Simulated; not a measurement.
A set of 12 reactions (ligand exchange), with CCSD(T)/CBS values in kJ/mol:

```
                                                                                                                                                                                                    reaction      ΔE
                                                                                                                                   `C/C=C/[SiH2][SiH3]` + `BN[SiH2]Cl` → `BN([SiH2][SiH3])[SiH2]Cl` + `C=CC`   -37.0
                                                                                                                                          `[CH3][Ti]([OH])([F])[Cl]` + H₂S → `[OH][Ti]([F])([SH])[Cl]` + CH₄  -116.7
                                                                                                                                        `[CH3][Ti]([OH])([F])[Cl]` + NH₃ → `[CH3][Ti]([NH2])([OH])[F]` + HCl    85.2
                                                                                                                                                           `[CH3][InH][SeH]` + H₂S → `[CH3][InH][SH]` + H₂Se    22.1
                                                                                                                                                     `[CH3][InH][SeH]` + H₂Se → `[SeH][SeH]` + `[CH3][InH2]`   135.1
                                                                                                                                                       `[CH3][InH][SeH]` + CH₃NH₂ → `C[NH][InH][CH3]` + H₂Se   103.5
`[CH3][Hf]12345678([F])([C@H]9[C@@H]1[C@@H]2[C@@H]3[C@H]94)[C@H]1[C@@H]5[C@@H]6[C@@H]7[C@H]18` + HCl → `[CH3][Hf]12345678([Cl])([C@H]9[C@@H]1[C@@H]2[C@@H]3[C@H]94)[C@H]1[C@@H]5[C@@H]6[C@@H]7[C@H]18` + H–F    -3.6
                                                                                                                                    `C#[C][Zr]([Cl])([Cl])[C]#C` + HCl → `C#[C][Zr]([Cl])([Cl])[Cl]` + `C#C`  -136.0
`[CH3][Zr]12345678([Cl])([C@H]9[C@@H]1[C@@H]2[C@@H]3[C@H]94)[C@H]1[C@@H]5[C@@H]6[C@@H]7[C@H]18` + HCl → `[Cl][Zr]12345678([Cl])([C@H]9[C@@H]1[C@@H]2[C@@H]3[C@H]94)[C@H]1[C@@H]5[C@@H]6[C@@H]7[C@H]18` + CH₄  -202.3
                                                                                                                                                             `[CH3][InH][SeH]` + H–F → `[F][InH][SeH]` + CH₄   -86.1
`[CH3][Zr]12345678([Cl])([C@H]9[C@@H]1[C@@H]2[C@@H]3[C@H]94)[C@H]1[C@@H]5[C@@H]6[C@@H]7[C@H]18` + H–F → `[CH3][Zr]12345678([F])([C@H]9[C@@H]1[C@@H]2[C@@H]3[C@H]94)[C@H]1[C@@H]5[C@@H]6[C@@H]7[C@H]18` + HCl     9.6
                                                                                                                                             `Cl[Si](Cl)([SeH])[SeH]` + CH₃OH → `CO[Si](Cl)(Cl)[SeH]` + H₂Se   -44.8
```

Computed with an electronic-structure code on PBE0-D4/def2-TZVP structures; ΔE is electronic, products minus reactants. CCSD(T)/CBS is the MP2 limit (def2-TZVPP, def2-QZVPP) plus CCSD(T) − MP2 in def2-TZVPP, frozen cores. This one scheme is used for every species. DFT in def2-TZVPP. B3LYP here is the variant with VWN-RPA as its local correlation; programs differ in this. def2 core potentials past Kr. For Hf, In, Se, Ti, Zr outer-core shells are correlated without core-valence functions, which leaves a few kJ/mol of doubt a bond. Scalar relativity is left out up to krypton. One conformer a species, not always the lowest.

Question: Give the mean, mean absolute and largest difference (level minus CCSD(T)/CBS, kJ/mol) for: PBE0-D4, B3LYP-D4, ωB97X-V, ωB97M-V, PBE, r2SCAN, PBE0, B3LYP, HF/def2-TZVPP, SCS-MP2/def2-TZVPP, CCSD(T)/def2-TZVPP, HF/def2-QZVPP, MP2/def2-QZVPP, CCSD/CBS(def2). (Estimate.)

Answer: Computed: 
```json
{"level": "PBE0-D4", "mean": "0.4", "mean absolute": "5.3", "largest": "-11.3"}
{"level": "B3LYP-D4", "mean": "-3.4", "mean absolute": "6.9", "largest": "15.2"}
{"level": "ωB97X-V", "mean": "-2.6", "mean absolute": "6.6", "largest": "-17.5"}
{"level": "ωB97M-V", "mean": "-1.7", "mean absolute": "5.1", "largest": "-12.6"}
{"level": "PBE", "mean": "-0.5", "mean absolute": "10.4", "largest": "-21.9"}
{"level": "r2SCAN", "mean": "-2.3", "mean absolute": "9.1", "largest": "-18.5"}
{"level": "PBE0", "mean": "0.7", "mean absolute": "7.4", "largest": "13.7"}
{"level": "B3LYP", "mean": "-2.6", "mean absolute": "10.5", "largest": "26.8"}
{"level": "HF/def2-TZVPP", "mean": "-1.9", "mean absolute": "12.7", "largest": "-22.9"}
{"level": "SCS-MP2/def2-TZVPP", "mean": "-0.5", "mean absolute": "2.6", "largest": "6.8"}
{"level": "CCSD(T)/def2-TZVPP", "mean": "-0.3", "mean absolute": "3.5", "largest": "7.3"}
{"level": "HF/def2-QZVPP", "mean": "-2.5", "mean absolute": "13.1", "largest": "-22.2"}
{"level": "MP2/def2-QZVPP", "mean": "0.3", "mean absolute": "5.5", "largest": "15.2"}
{"level": "CCSD/CBS(def2)", "mean": "0.9", "mean absolute": "2.5", "largest": "12.5"}
```

The largest T1 diagnostic in the set is 0.025, for `[OH][Ti]([F])([SH])[Cl]` (customary mark 0.02).

CCSD(T)/CBS is a level of theory with its own doubt, and the functionals carry their triple-zeta basis error, so these figures describe this set and don't rank the functionals.

Wall-clock times of runs on species here (2 to 26 atoms): PBE0-D4/def2-TZVPP single point (31 runs), 0.15 to 12 s each on 2 to 11 threads, plus one NVIDIA H100 GPU for 8 of the runs; B97M-V/def2-TZVPP single point (27 runs), 0.45 to 20 s each on 2 to 11 threads, plus one NVIDIA H100 GPU for 6 of the runs; wB97X-V/def2-TZVPP single point (31 runs), 0.4 to 18 s each on 2 to 11 threads, plus one NVIDIA H100 GPU for 8 of the runs; CCSD(T)/def2-QZVPP single point (9 runs), 0.75 to 87 s each on 2 threads, plus one NVIDIA H100 GPU for one of the runs; PBE0-D4/def2-TZVP relaxation (31 runs), 0.6 s to 4.6 min each on 2 to 11 threads, plus one NVIDIA H100 GPU for 9 of the runs; PBE0-D4/def2-TZVP vibrational analysis (22 runs), 1.2 s to 4.3 min each on 2 to 4 threads, plus one NVIDIA H100 GPU for one of the runs. They ran on various AMD EPYC, Arm Neoverse and Intel Xeon processors (where recorded). Some hosts and some GPUs were shared with other jobs. The program was a development build.
